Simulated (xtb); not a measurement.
Si(Cl)2(H)(NHMe) (CH5Cl2NSi), SMILES CN[SiH](Cl)Cl. All values are semi-empirical tight-binding results from xtb (GFN2-xTB unless named), good for trends rather than for accurate numbers. Geometry: GFN2-xTB. The values are those of a single conformer.

Optimised geometry:

```xyz
10

Si     0.1307    -0.2024    -0.4627
Cl     1.5069     1.2536    -0.6660
Cl     0.4528    -1.3270     1.1747
N     -1.3554     0.6107    -0.2314
C     -2.6022    -0.0117     0.1597
H      0.2339    -1.0885    -1.6180
H     -1.5034     1.4908    -0.7023
H     -3.1983     0.6897     0.7442
H     -3.1886    -0.3337    -0.7059
H     -2.3866    -0.8823     0.7739
```

The orbital gap comes out as 5.90 eV and the dipole moment is 3.16 D. The zero-point energy comes out as 40.7 kcal/mol. The G − E(el) at 298.15 K (modified RRHO) comes out as 20.0 kcal/mol and the static polarisability (D4 model) is 78.6 bohr³. The solvation energy, GFN2-xTB/ALPB(water) comes out as -2.7 kcal/mol and the solvation energy, GFN2-xTB/ALPB(thf) is -6.3 kcal/mol.

Problem. Give the atomic charges and the Wiberg bond orders between heavy atoms. (Estimate from the structure and the level; the computed values follow.)

Solution. charges (e) Si1 0.54, Cl2 -0.25, Cl3 -0.22, N4 -0.29, C5 -0.04, H6 -0.03, H7 0.16, H8 0.05, H9 0.03, H10 0.05. Bond orders Si1–Cl2 1.06, Si1–Cl3 1.09, Si1–N4 1.19, N4–C5 1.03.
